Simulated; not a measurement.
Ne, 10 electrons, occupied as [Ne].

All-electron calculation, Dirac Kohn-Sham, B86b exchange with PBE correlation, spin-unpolarised, spherical densities, point nucleus. Program: a radial shooting solver on a logarithmic mesh with Libxc functionals.

Energy parts (hartree):
total: -129.09766
kinetic: 129.08922
electron-nucleus: -311.64277
Hartree: 65.93637
exchange-correlation: -12.48048

Orbitals (lengths in bohr, moments of r in powers of bohr; r(max) is where P^2 peaks):
[
 {"orbital": "1s1/2", "occ.": "2", "eigenvalue (hartree)": "-30.54980", "<r^4>": "0.002954", "<1/r>": "9.631", "r(max)": "0.1026"},
 {"orbital": "2s1/2", "occ.": "2", "eigenvalue (hartree)": "-1.33928", "<r^4>": "1.972", "<1/r>": "1.638", "r(max)": "0.6808"},
 {"orbital": "2p1/2", "occ.": "2", "eigenvalue (hartree)": "-0.49383", "<r^4>": "4.720", "<1/r>": "1.441", "r(max)": "0.6206"},
 {"orbital": "2p3/2", "occ.": "4", "eigenvalue (hartree)": "-0.49002", "<r^4>": "4.784", "<1/r>": "1.436", "r(max)": "0.6222"}
]

The highest occupied level is 2p3/2 at -13.334 eV. For comparison, the ionisation energy in NIST's Atomic Spectra Database is 21.565 eV (measured). In exact Kohn-Sham theory the highest level is minus the ionisation energy, but local and semilocal functionals leave it too shallow, through self-interaction and a potential that decays too fast; potentials with the right tail come closer. Summed over all electrons, <r^2> = 9.810 bohr^2, which gives a Langevin (diamagnetic) susceptibility term of -7.77 x 10^-6 cm^3/mol. The density falls to 0.001 e/bohr^3 at r = 2.98 bohr.

Time and hardware: the calculation behind this took 0.09 s of wall time on one thread (processor not recorded).
